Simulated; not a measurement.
Lr V, configuration [Rn] 5f12.75 7p0.25 (fractional occupations, a model configuration). Calculated with a radial shooting solver on a logarithmic mesh with Libxc functionals: Dirac Kohn-Sham, HCTH/407, spin-unpolarised, spherical densities, finite nucleus; open shells fill j = l - 1/2 first; Fermi nuclear charge, rms radius 5.95 fm (estimated from 0.836 A^(1/3) + 0.57 fm).

Radial electron density D(r) = 4 pi r^2 rho(r):

| r (bohr) | D(r) (e/bohr) |
|---|---|
| 0.0004884 | 18.19 |
| 0.0006673 | 26.93 |
| 0.0009116 | 39.11 |
| 0.001245 | 55.55 |
| 0.001701 | 76.72 |
| 0.002324 | 102.2 |
| 0.003175 | 129.8 |
| 0.004373 | 155.3 |
| 0.005974 | 170.5 |
| 0.008162 | 170.5 |
| 0.01115 | 157.7 |
| 0.01523 | 148.1 |
| 0.02081 | 161.8 |
| 0.02843 | 193.8 |
| 0.03884 | 202.9 |
| 0.05306 | 175.4 |
| 0.07249 | 175.3 |
| 0.09903 | 204.5 |
| 0.1353 | 166.8 |
| 0.1863 | 137.2 |
| 0.2545 | 153.8 |
| 0.3477 | 94.62 |
| 0.4751 | 57.55 |
| 0.649 | 53.64 |
| 0.8866 | 33.70 |
| 1.211 | 17.97 |
| 1.655 | 7.011 |
| 2.261 | 1.443 |
| 3.088 | 0.2205 |
| 4.219 | 0.04010 |
| 5.764 | 0.002627 |

D(r) has 5 maxima, at r = 0.00695, 0.0356, 0.101, 0.243, 0.540 bohr, and minima at 0.0154, 0.0623, 0.175, 0.502 bohr, inside which lie 2.16, 10.72, 30.26, 64.23 electrons.

The calculation behind this took 0.24 s (wall time) on one thread (processor not recorded).
